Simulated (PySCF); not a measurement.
Positional isomers: norbornane formyl+boryl. Isolated molecules, 0 K electronic values unless said otherwise. One relaxed conformer stands for each flexible species; it need not be the lowest. Strings in code marks are SMILES.

The HOMO–LUMO gap from two functionals at the same geometries (PBE0-D4/def2-SVP), both in PySCF: PBE-D3(BJ)/def2-TZVP and B3LYP-D3(BJ)/def2-TZVP. B3LYP has the VWN-RPA correlation part, as in Gaussian. 

| species | B3LYP-D3(BJ)/def2-TZVP (eV) |
|---|---|
| `B[C@]1(C=O)[C@@H]2CC[C@H]1CC2` | 4.99 |
| `B[C@@]12CC[C@@H](C1)[C@@H](C=O)C2` | 5.72 |
| `B[C@]12CC[C@H](CC1)[C@@H]2C=O` | 5.43 |
| `O=C[C@H]1[C@H]2CC[C@@H]([C@H]1B)C2` | 5.43 |
| `B[C@@H]1[C@@H]2CC[C@H]1[C@@H](C=O)C2` | 5.36 |
| `B[C@@H]1C[C@@]2(C=O)CC[C@@H]1C2` | 5.33 |

Task: What does PBE-D3(BJ)/def2-TZVP give for each?

Result: 
- `B[C@]1(C=O)[C@@H]2CC[C@H]1CC2`: 2.91
- `B[C@@]12CC[C@@H](C1)[C@@H](C=O)C2`: 3.63
- `B[C@]12CC[C@H](CC1)[C@@H]2C=O`: 3.34
- `O=C[C@H]1[C@H]2CC[C@@H]([C@H]1B)C2`: 3.39
- `B[C@@H]1[C@@H]2CC[C@H]1[C@@H](C=O)C2`: 3.21
- `B[C@@H]1C[C@@]2(C=O)CC[C@@H]1C2`: 3.21
Over these rows, drawn at random from the members with no instability flagged (it was tested for open shells, ions and some series alone), PBE minus B3LYP-D3(BJ): mean -2.10 eV, from -2.15 eV to -2.04 eV.
